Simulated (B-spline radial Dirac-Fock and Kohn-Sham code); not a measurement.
# Rn²⁸⁺: scattering cross sections and density moments

System: the Rn²⁸⁺ ion, 1s2 2s2 2p6 3s2 3p6 3d10 4s2 4p6 4d10 4f12.

The computed values come from a radial finite-basis atomic code: Dirac-Fock orbitals of the configuration average with a finite nucleus.

```
Sum of ⟨r⟩                          : 14.61 bohr
Sum of ⟨r²⟩                         : 5.433 bohr²
Sum of ⟨1/r⟩                        : 667.97 per bohr
Langevin diamagnetic susceptibility : -4.30 × 10⁻⁶ cm³/mol
Lamb shielding (α²/3)Σ⟨1/r⟩         : 11860 ppm
```

Coherent scattering is the Thomson cross section weighted by f₀², without anomalous dispersion; incoherent scattering is Klein-Nishina weighted by S. The Lamb formula is the non-relativistic shielding expression. Electron correlation is left out. A dash stands where the photon energy is too low for the impulse approximation behind that column.

| hν (keV) | coherent (b) | incoherent (b) | incoherent per electron (b) |
| --- | --- | --- | --- |
| 1 | 2228 | – | – |
| 2 | 2198 | – | – |
| 5 | 2009 | – | – |
| 8.0478 | 1723 | – | – |
| 20 | 795.0 | 10.20 | 0.176 |
| 100 | 78.37 | 22.00 | 0.379 |
| 500 | 4.328 | 16.13 | 0.278 |
| 1000 | 1.139 | 12.06 | 0.208 |

Incoherent scattering overtakes coherent scattering between 100 and 500 keV.
